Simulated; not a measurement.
Values are calculated unless marked as measured or tabulated.
Species: the strontium ion Sr4+. Configuration: [Ar] 3d9.75 4s2 4p4 4d0.25 (fractional occupations, a model configuration).

Code: a radial shooting solver on a logarithmic mesh with Libxc functionals. Model: scalar-relativistic Kohn-Sham, SCAN, spin-unpolarised, spherical densities, finite nucleus; meta-GGA in the generalised Kohn-Sham scheme; Fermi nuclear charge, rms radius 4.224 fm.

Energy parts (hartree):
| part | energy |
|---|---|
| total | -3174.59264 |
| kinetic | 3255.79623 |
| electron-nucleus | -7581.44126 |
| Hartree | 1254.97122 |
| exchange-correlation | -103.91883 |

Orbitals (lengths in bohr, moments of r in powers of bohr; r(max) is where P^2 peaks; r(90%) holds 90 % of the orbital's charge):
| orbital | occ. | eigenvalue (hartree) | r(max) | r(90%) | <r> | <r^2> |
|---|---|---|---|---|---|---|
| 1s | 2 | -589.1307 | 0.02554 | 0.0701 | 0.03917 | 0.002068 |
| 2s | 2 | -81.94361 | 0.1449 | 0.266 | 0.1723 | 0.03501 |
| 2p | 6 | -72.93643 | 0.1161 | 0.245 | 0.1504 | 0.02766 |
| 3s | 2 | -14.47693 | 0.4347 | 0.725 | 0.4894 | 0.2747 |
| 3p | 6 | -11.53278 | 0.4298 | 0.752 | 0.4957 | 0.2866 |
| 3d | 9.75 | -6.70508 | 0.3762 | 0.797 | 0.4933 | 0.2957 |
| 4s | 2 | -3.19216 | 1.163 | 1.87 | 1.292 | 1.883 |
| 4p | 4 | -2.43993 | 1.264 | 2.09 | 1.427 | 2.310 |
| 4d | 0.25 | -1.35610 | 1.566 | 2.77 | 1.835 | 3.888 |

The highest occupied level is 4d at -36.901 eV. The electron density at the nucleus is 6.195e+04 e/bohr^3 (large components only). The density falls to 0.001 e/bohr^3 at r = 3.04 bohr.

Empty levels of this run are not shown, since the potential may be unsettled where no density lies.

The calculation behind this needed 0.19 s (wall time) on one thread of Intel Xeon Platinum 8259CL. The host was shared with other jobs, which can slow a run.
